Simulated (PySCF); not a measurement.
Compound: C2H6GeSi.
Cartesian coordinates in Å at the PBE0-D3(BJ)/def2-SVP level; atoms count from 1:
```xyz
10
C2H6GeSi angstrom
C      2.0460   -1.8817    0.8592
C      1.5480   -0.8716    0.3994
Ge     0.6919    0.6767   -0.3039
Si    -1.6552    0.4366    0.0297
H      2.4937   -2.7723    1.2631
H      1.0445    0.7811   -1.7980
H      1.2489    1.9065    0.4341
H     -2.1204   -0.8314   -0.6075
H     -1.9485    0.3949    1.4936
H     -2.3795    1.5912   -0.5841
```

The closed-shell ground state was solved at several levels (PySCF, density fitting, gas phase). The calculation is non-relativistic and has no spin–orbit coupling, an omission that weighs most on germanium.

```csv
level,basis functions,total energy (Eh),HOMO (eV),LUMO (eV),gap (eV),dipole (D)
PBE0/pcSseg-1,129,-2445.5139,-7.82,-0.05,7.77,0.31
KT3/pcSseg-2,262,-2457.9529,-6.69,-1.00,5.69,0.29
```

**Question.** Estimate the row for CAM-B3LYP/def2-SVPD, a basis of 150 functions; the other rows only guide the guess.

**Answer.** Total energy -2445.9066 Eh, HOMO -9.06 eV, LUMO 0.80 eV, gap 9.86 eV, dipole 0.31 D.

**Question.** Over all these levels, which gives the widest orbital gap and which the narrowest?

**Answer.** CAM-B3LYP/def2-SVPD (range-separated hybrid) has the widest, 9.86 eV, and KT3/pcSseg-2 (GGA) the narrowest, 5.69 eV. Functional and basis both differ between the two, so the spread mixes both effects.

**Question.** How far do the dipole and the HOMO energy spread over the levels?

**Answer.** The dipole runs from 0.29 to 0.31 D (mean 0.30 D) and the HOMO from -9.06 to -6.69 eV.

Wall time of the runs with 10 atoms in the input: PBE0/pcSseg-1 NMR shielding, 7.2 s; KT3/pcSseg-2 NMR shielding, 28 s; TDDFT CAM-B3LYP/def2-SVPD, 31 s. They ran on one thread (processor not recorded). This isn't a like-for-like benchmark.
